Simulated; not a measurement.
B3LYP has the VWN-RPA correlation part, as in Gaussian. 

**adamantane-like cage (HGe)3(vinylGe)O6 (charge 0, multiplicity 1)**

These are B3LYP-D3(BJ)/def2-SVP // PBE0-D3(BJ)/def2-SVP in values and carry that method's errors.

- HOMO: -8.30 eV
- dipole moment: 1.36 D
- LUMO: -1.05 eV
- HOMO–LUMO gap: 7.25 eV
- total energy: -8838.2274 Ha

```xyz
18

Ge     0.5739     0.6082     0.2557
Ge     0.6081    -1.7283    -1.6848
Ge    -1.5427     0.3847    -1.9116
Ge    -1.5580    -1.5433     0.4238
O      1.5202    -0.5525    -0.7139
O     -0.4881     1.4202    -0.9257
O     -0.5093    -0.3846     1.2700
O     -2.4861    -0.5854    -0.7542
O     -0.4684    -2.5672    -0.5413
O     -0.4623    -0.7671    -2.7330
H      1.4982    -2.6797    -2.4630
H     -2.4163     1.1660    -2.8757
H     -2.4421    -2.3426     1.3635
C      1.6137     1.7828     1.3326
C      1.4542     1.7807     2.6583
H      2.3336     2.4490     0.8471
H      0.7347     1.1147     3.1458
H      2.0363     2.4443     3.3066
```
